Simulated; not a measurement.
Program: an electronic-structure code.

input.yaml

```yaml
crystal:
  periodic: [false, false, false]
  atoms:
    - { symbol: Al, position_ang: [-0.023904, -0.028142, 0.001882] }
    - { symbol: O, position_ang: [-0.025826, -0.122379, 1.691578] }
    - { symbol: H, position_ang: [-0.85602, -0.168702, 2.179428] }
    - { symbol: F, position_ang: [1.411222, 0.049352, -0.788831] }
    - { symbol: F, position_ang: [-1.414971, -0.011529, -0.876957] }
basis:
  gaussian: { orbitals: "6-31G*" }
hamiltonian:
  xc: r2scan
  dispersion: d4
md:
  timestep: 0.5
  n_steps: 25
  ensemble: nve
  temperature: 500.0
  initial_velocities: maxwell_boltzmann
  seed: 583402
  masses: [{ species: H, mass: 10.0 }]
  friction: 0.01
```

Launched with:

```bash
$ dft run input.yaml --threads 1 --pin off --max-ram 2048MiB --backend cpu --events-out ev --progress --plain --runs-dir out
```

Problem. What happens when this is run?

Solution. The input was rejected before any iteration.

```
Error: invalid value for `md.friction`: only applies to ensemble: nvt_langevin or npt_langevin — drop it or switch ensemble
```

The r2SCAN-D4/6-31G* dynamics run behind this (5 atoms in its input) lasted 0.03 s of wall time on one thread of Arm Neoverse V1. The host was shared, and the program was a development build.
